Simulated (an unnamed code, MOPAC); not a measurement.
C46H52 rod of 10 cages, neutral singlet in the gas phase. 

Cartesian coordinates (Å):
```xyz
98

C      5.8209     4.0519     0.4578
C      4.9321     4.9428     1.3451
C      4.0433     5.8265     0.4510
C      3.1626     4.9374    -0.4404
C      4.0359     4.0336    -1.3423
C      3.1506     3.1454    -2.2257
C      2.2497     2.2454    -1.3648
C      1.3526     1.3447    -2.2262
C      0.4532     0.4464    -1.3643
C     -0.4451    -0.4546    -2.2250
C     -1.3452    -1.3521    -1.3625
C     -2.2458    -2.2522    -2.2220
C     -3.1457    -3.1489    -1.3595
C     -4.0486    -4.0455    -2.2252
C     -4.9403    -4.9361    -1.3425
C     -4.0495    -5.8229    -0.4535
C     -3.1601    -4.9372     0.4336
C     -4.0269    -4.0334     1.3421
C     -3.1365    -3.1471     2.2211
C     -2.2401    -2.2473     1.3559
C     -1.3431    -1.3463     2.2151
C     -0.4467    -0.4482     1.3515
C      0.4492     0.4529     2.2125
C      1.3474     1.3516     1.3513
C      2.2434     2.2520     2.2137
C      3.1436     3.1505     1.3543
C      4.0395     4.0500     2.2243
C      4.0287     2.2658     0.4315
C      4.9369     3.1654    -0.4341
C      3.1304     1.3672    -0.4370
C      2.2305     0.4692     0.4297
C      1.3345    -0.4324    -0.4371
C      0.4350    -1.3312     0.4288
C     -0.4633    -2.2318    -0.4373
C     -1.3612    -3.1306     0.4303
C     -2.2608    -4.0317    -0.4354
C      2.2609     4.0315     0.4256
C      1.3667     3.1287    -0.4425
C      0.4667     2.2306     0.4237
C     -0.4296     1.3292    -0.4422
C     -1.3282     0.4309     0.4254
C     -2.2261    -0.4698    -0.4387
C     -3.1236    -1.3672     0.4314
C     -4.0265    -2.2640    -0.4327
C     -4.9311    -3.1622     0.4385
C     -5.8224    -4.0452    -0.4485
H      6.4788     3.4180     1.0913
H      6.4864     4.6813    -0.1718
H      5.5699     5.5847     1.9896
H      3.4053     6.4857     1.0788
H      4.6742     6.4907    -0.1784
H      2.5164     5.5729    -1.0861
H      4.6800     4.6771    -1.9818
H      3.7825     2.5125    -2.8871
H      2.5173     3.7756    -2.8885
H      1.9869     0.7137    -2.8882
H      0.7222     1.9761    -2.8917
H      0.1883    -1.0877    -2.8863
H     -1.0759     0.1761    -2.8907
H     -1.6151    -2.8876    -2.8837
H     -2.8775    -1.6221    -2.8878
H     -3.4164    -4.6737    -2.8908
H     -4.6764    -3.4074    -2.8856
H     -5.5831    -5.5751    -1.9852
H     -3.4186    -6.4855    -1.0849
H     -4.6797    -6.4846     0.1800
H     -2.5122    -5.5767     1.0731
H     -4.6698    -4.6759     1.9838
H     -3.7624    -2.5133     2.8875
H     -2.4991    -3.7773     2.8803
H     -1.9761    -0.7139     2.8774
H     -0.7104    -1.9759     2.8801
H     -0.1852     1.0841     2.8745
H      1.0802    -0.1780     2.8780
H      1.6098     2.8843     2.8758
H      2.8743     1.6211     2.8794
H      3.4013     4.6752     2.8870
H      4.6664     3.4141     2.8877
H      4.6660     1.6196     1.0774
H      5.5777     2.5179    -1.0732
H      3.7751     0.7222    -1.0773
H      2.8734    -0.1727     1.0746
H      1.9809    -1.0747    -1.0781
H      1.0773    -1.9743     1.0733
H      0.1823    -2.8738    -1.0795
H     -0.7169    -3.7741     1.0727
H     -1.6154    -4.6710    -1.0804
H      1.6120     4.6706     1.0675
H      0.7240     3.7706    -1.0881
H     -0.1793     2.8745     1.0641
H     -1.0725     1.9707    -1.0871
H     -1.9718     1.0744     1.0679
H     -2.8709     0.1723    -1.0816
H     -3.7641    -0.7212     1.0752
H     -4.6665    -1.6187    -1.0771
H     -5.5650    -2.5132     1.0827
H     -6.4827    -3.4083    -1.0760
H     -6.4860    -4.6746     0.1835
```
Charge 0, multiplicity 1.

All levels are single points at this geometry (PBE-D3(BJ)/def2-SVP); Pople sets use spherical d functions. Orbital energies aren't observables, and empty levels follow the basis.

PM6 in MOPAC gives gap (eV) = 12.70.

Task: Estimate the gap (eV) from each of these levels: PBE-D3(BJ)/def2-SVP in the unnamed code; PBE0-D3(BJ)/def2-SVP in the unnamed code; AM1 in MOPAC; PM3 in MOPAC; PM7 in MOPAC.

Result: 
| level | gap (eV) |
|---|---|
| PBE-D3(BJ)/def2-SVP in the unnamed code | 5.88 |
| PBE0-D3(BJ)/def2-SVP in the unnamed code | 7.91 |
| AM1 in MOPAC | 12.65 |
| PM3 in MOPAC | 13.17 |
| PM7 in MOPAC | 12.62 |
